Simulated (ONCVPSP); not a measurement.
**u(r) = r·R(r): atom against pseudo-atom (Th)**

Columns: radius, all-electron u(r) and pseudo u(r) of the 6p shell (level -32.65 eV) of thorium in the configuration [Xe] 4f14 5d10 6s2 6p6 6d2 7s0.5; PBE, scalar-relativistic, ONCV scheme, ONCVPSP 4.0.1.

```json
{"r (bohr)": "0.145", "all-electron": "-0.1428", "pseudo": "0.0095"}
{"r (bohr)": "0.290", "all-electron": "0.3054", "pseudo": "0.0390"}
{"r (bohr)": "0.435", "all-electron": "-0.1109", "pseudo": "0.0904"}
{"r (bohr)": "0.580", "all-electron": "-0.4445", "pseudo": "0.1649"}
{"r (bohr)": "0.725", "all-electron": "-0.3984", "pseudo": "0.2614"}
{"r (bohr)": "0.870", "all-electron": "-0.1246", "pseudo": "0.3750"}
{"r (bohr)": "1.015", "all-electron": "0.2024", "pseudo": "0.4966"}
{"r (bohr)": "1.160", "all-electron": "0.4849", "pseudo": "0.6148"}
{"r (bohr)": "1.305", "all-electron": "0.6882", "pseudo": "0.7173"}
{"r (bohr)": "1.450", "all-electron": "0.8111", "pseudo": "0.7938"}
{"r (bohr)": "1.595", "all-electron": "0.8661", "pseudo": "0.8377"}
{"r (bohr)": "1.740", "all-electron": "0.8698", "pseudo": "0.8473"}
{"r (bohr)": "1.885", "all-electron": "0.8374", "pseudo": "0.8251"}
{"r (bohr)": "2.030", "all-electron": "0.7824", "pseudo": "0.7776"}
{"r (bohr)": "2.175", "all-electron": "0.7146", "pseudo": "0.7135"}
{"r (bohr)": "2.320", "all-electron": "0.6416", "pseudo": "0.6414"}
{"r (bohr)": "2.465", "all-electron": "0.5683", "pseudo": "0.5682"}
{"r (bohr)": "2.610", "all-electron": "0.4979", "pseudo": "0.4979"}
{"r (bohr)": "2.755", "all-electron": "0.4325", "pseudo": "0.4324"}
{"r (bohr)": "2.900", "all-electron": "0.3729", "pseudo": "0.3729"}
{"r (bohr)": "3.045", "all-electron": "0.3196", "pseudo": "0.3196"}
{"r (bohr)": "3.190", "all-electron": "0.2726", "pseudo": "0.2725"}
{"r (bohr)": "3.335", "all-electron": "0.2314", "pseudo": "0.2314"}
{"r (bohr)": "3.480", "all-electron": "0.1957", "pseudo": "0.1957"}
{"r (bohr)": "3.625", "all-electron": "0.1650", "pseudo": "0.1649"}
{"r (bohr)": "3.770", "all-electron": "0.1386", "pseudo": "0.1386"}
```

Q: How many radial nodes do the two functions have?

A: The all-electron 6p function has n − l − 1 = 4 (the table is too coarse to show those close to the nucleus); the pseudo-wave has 0, since the states of the same l below it are removed with the core.

Q: At about which radius was the pseudo-wave matched?

A: 2.45 bohr, where the columns begin to agree (steps of 0.14 bohr).

Q: Where does each function peak?

A: Outermost all-electron maximum near 1.74 bohr, pseudo maximum near 1.74 bohr (to the table’s step).

Q: Is the pseudo-wave norm-conserving?

A: Yes: the ONCV scheme keeps the norm inside the radius equal to the all-electron one, which fixes the energy derivative of the logarithmic derivative at the level.

Timing: the ONCVPSP run behind this took 6 s of wall time on one thread (processor not recorded).
